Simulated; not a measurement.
Reactions of `C[O][AlH][Br]`.

Gas-phase electronic energies from the program, PBE0-D4/def2-TZVP geometries. CCSD(T)/CBS is the MP2 limit (def2-TZVPP, def2-QZVPP) plus CCSD(T) − MP2 in def2-TZVPP, frozen cores. This one scheme is used for every species. DFT in def2-TZVPP. For Br, Se outer-core shells are correlated without core-valence functions, which leaves a few kJ/mol of doubt a bond. Scalar relativity is left out up to krypton. Each species was taken in one conformer, which may not be the lowest. Close contacts that the SMILES don't draw, and that count in the energies: Br···Al 2.72 Å in `[OH][AlH][CH2]Br`.

```json
{"reaction": "`C[O][AlH][Br]` + H₂ → `C[O][AlH2]` + HBr", "CCSD(T)/CBS(def2) (kcal/mol)": "37.2"}
{"reaction": "`C[O][AlH][Br]` + `BN` → `B[NH][AlH][O]C` + HBr", "CCSD(T)/CBS(def2) (kcal/mol)": "23.8"}
{"reaction": "`C[O][AlH][Br]` + HBr → `[Br][AlH][Br]` + CH₃OH", "CCSD(T)/CBS(def2) (kcal/mol)": "-5.6"}
{"reaction": "`C[O][AlH][Br]` + `[F][ZnH]` → `[F][AlH][Br]` + `C[O][ZnH]`", "CCSD(T)/CBS(def2) (kcal/mol)": "?"}
{"reaction": "`C[O][AlH][Br]` + `O[SiH3]` → `[SiH3][O][AlH][Br]` + CH₃OH", "CCSD(T)/CBS(def2) (kcal/mol)": "-5.7"}
{"reaction": "`C[O][AlH][Br]` + H–F → `[F][AlH][Br]` + CH₃OH", "CCSD(T)/CBS(def2) (kcal/mol)": "?"}
{"reaction": "`C[O][AlH][Br]` + H₂ → `[AlH2][Br]` + CH₃OH", "CCSD(T)/CBS(def2) (kcal/mol)": "29.6"}
{"reaction": "`C[O][AlH][Br]` + H₂Se → `C[O][AlH][SeH]` + HBr", "CCSD(T)/CBS(def2) (kcal/mol)": "?"}
{"reaction": "`C[O][AlH][Br]` + `O[Si]Br` → `[Br][AlH][Br]` + `CO[Si]O`", "CCSD(T)/CBS(def2) (kcal/mol)": "-7.4"}
{"reaction": "`C[O][AlH][Br]` → `[OH][AlH][CH2]Br`", "CCSD(T)/CBS(def2) (kcal/mol)": "28.4"}
```

**Question.** Fill in the missing values. (Best estimate.)

**Answer.** The program gave: `C[O][AlH][Br]` + `[F][ZnH]` → `[F][AlH][Br]` + `C[O][ZnH]`: +0.8 kcal/mol; `C[O][AlH][Br]` + H–F → `[F][AlH][Br]` + CH₃OH: -10.2 kcal/mol; `C[O][AlH][Br]` + H₂Se → `C[O][AlH][SeH]` + HBr: +11.1 kcal/mol.

Largest T1 diagnostic: 0.018, for `[F][ZnH]`.

Wall-clock times of runs on species here (2 to 12 atoms): PBE0-D4/def2-TZVPP single point (20 runs), 0.05 to 9.6 s each; PBE0-D4/def2-TZVP relaxation (20 runs), 0.15 to 75 s each; CCSD(T)/def2-TZVPP single point (18 runs), 0.1 s to 2.3 min each; PBE0-D4/def2-TZVP vibrational analysis (17 runs), 0.15 s to 2.8 min each. They ran on 2 to 4 threads of various AMD EPYC and Arm Neoverse processors (where recorded). Some hosts were shared with other jobs. The program was a development build.
